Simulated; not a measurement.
Species: BaF, charge 1, multiplicity 1. SMILES: [F][Ba+]
Geometry: optimised at B3LYP-D3(BJ)/def2-TZVP.

Wanted: vertical triplet-singlet gap (E(triplet) - E(singlet); each state is the SCF solution reached for its spin), in kcal/mol. Correlated levels leave the core frozen; radicals and triplets are spin-unrestricted; no spin-orbit term is included. Frozen are the shells of the preceding noble gas and the d and f shells that filled before the atom's block. The outer core of K, Ca and their heavier congeners is not correlated, a term that matters for these elements. Elements after Kr use the def2 effective core potentials (scalar-relativistic). CBS(X,Y): correlation extrapolated as X^-3; Hartree-Fock from the larger set. The bracket is a focal-point correction in the basis named.

| level | program | vertical triplet-singlet gap (kcal/mol) |
|---|---|---|
| HF/def2-SVPD | unnamed code | 142.2 |
| HF/def2-TZVPPD | unnamed code | 139.8 |
| SVWN5/def2-TZVPD | unnamed code | ___ |
| PBE/def2-TZVPD | unnamed code | 174.5 |
| r2SCAN/def2-TZVPD | unnamed code | 173.4 |
| B3LYP/def2-TZVPD | unnamed code | 171.3 |
| PBE0/def2-TZVPD | unnamed code | 171.0 |
| BHLYP/def2-TZVPD | unnamed code | 165.0 |
| wB97M-V/def2-TZVPD | unnamed code | 175.4 |
| wB97X-V/def2-TZVPD | unnamed code | ___ |
| MP2/def2-SVPD | unnamed code | 188.3 |
| MP2/def2-TZVPPD | unnamed code | 190.0 |
| RI-MP2/def2-TZVPPD | unnamed code | 190.0 |
| RI-MP2/CBS(def2-TZVPPD,def2-QZVPPD) | unnamed code | ___ |
| SCS-MP2/def2-SVPD | unnamed code | 184.4 |
| SCS-MP2/def2-TZVPPD | unnamed code | 186.0 |
| CCSD/def2-QZVPPD | unnamed code | 181.1 |
| CCSD/CBS(def2-TZVPPD,def2-QZVPPD) | unnamed code | 182.3 |
| CCSD(T)/def2-SVPD | unnamed code | ___ |
| RI-MP2/CBS(def2-TZVPPD,def2-QZVPPD)+[CCSD(T)-MP2]/def2-SVPD | unnamed code | ___ |

What belongs in the gaps?


- SVWN5/def2-TZVPD, vertical triplet-singlet gap (kcal/mol): 179.8
- wB97X-V/def2-TZVPD, vertical triplet-singlet gap (kcal/mol): 177.4
- RI-MP2/CBS(def2-TZVPPD,def2-QZVPPD), vertical triplet-singlet gap (kcal/mol): 193.5
- CCSD(T)/def2-SVPD, vertical triplet-singlet gap (kcal/mol): 180.7
- RI-MP2/CBS(def2-TZVPPD,def2-QZVPPD)+[CCSD(T)-MP2]/def2-SVPD, vertical triplet-singlet gap (kcal/mol): 185.9
